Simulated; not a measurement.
Reactions of BClFH$_{3}$OSi, SMILES `B[Si](O)(F)Cl`.

Isolated molecules relaxed with PBE0-D4/def2-TZVP; ΔE leaves out vibrations. CCSD(T)/CBS adds triple-zeta CCSD(T) − MP2 to the extrapolated MP2 energy (def2 sets, frozen cores). This one scheme is used for every species. Elements past krypton have def2 core potentials. For Te outer-core shells are correlated without core-valence functions, which leaves a few kJ/mol of doubt a bond. One conformer a species, not always the lowest. Close contacts that the SMILES don't draw, and that count in the energies: Cl···B 2.33 Å in `B[Si](O)([SiH3])Cl`.

```
                                                                     reaction  CCSD(T)/CBS(def2) (kJ/mol)
      `B[Si](O)(F)Cl` + `OC(O)(O)[SiH3]` → `B[Si](O)([SiH3])Cl` + `OC(O)(O)F`                         161
                    `B[Si](O)(F)Cl` + `CC1=CC1` → `BC1=CC1` + `C[Si](O)(F)Cl`                           ?
                               `B[Si](O)(F)Cl` + HCl → `O[Si](F)(Cl)Cl` + BH₃                        -111
                              `B[Si](O)(F)Cl` + CH₃OH → `B[Si](O)(F)OC` + HCl                          -7
                           `B[Si](O)(F)Cl` + H₂Te → `O[Si](F)(Cl)[TeH]` + BH₃                         -69
                                           `B[Si](O)(F)Cl` → `BF` + `O[Si]Cl`                         123
                                `B[Si](O)(F)Cl` + CH₄ → `B[Si](C)(F)Cl` + H₂O                         109
                                            `B[Si](O)(F)Cl` → `O[SiH2]B(F)Cl`                           ?
`B[Si](O)(F)Cl` + `N[SiH]([SiH3])CCl` → `B[Si](O)(F)[SiH3]` + `N[SiH](Cl)CCl`                           ?
                                 `B[Si](O)(F)Cl` + H₂O → `B[Si](O)(O)F` + HCl                          -3
```

Task: Fill in the missing values. (An estimate is asked.)

Result: Computed: `B[Si](O)(F)Cl` + `CC1=CC1` → `BC1=CC1` + `C[Si](O)(F)Cl`: -121.0 kJ/mol; `B[Si](O)(F)Cl` → `O[SiH2]B(F)Cl`: +27.6 kJ/mol; `B[Si](O)(F)Cl` + `N[SiH]([SiH3])CCl` → `B[Si](O)(F)[SiH3]` + `N[SiH](Cl)CCl`: +8.3 kJ/mol.

Largest T1 diagnostic: 0.014, for `O[Si]Cl`.

Wall times of runs on species here (2 to 13 atoms): PBE0-D4/def2-TZVP relaxation (24 runs), 0.65 s to 3.1 min each; PBE0-D4/def2-TZVP vibrational analysis (18 runs), 0.8 s to 3.1 min each. They ran on 2 to 4 threads of various AMD EPYC, Arm Neoverse and Intel Xeon processors (where recorded). Some hosts were shared with other jobs. The program was a development build.
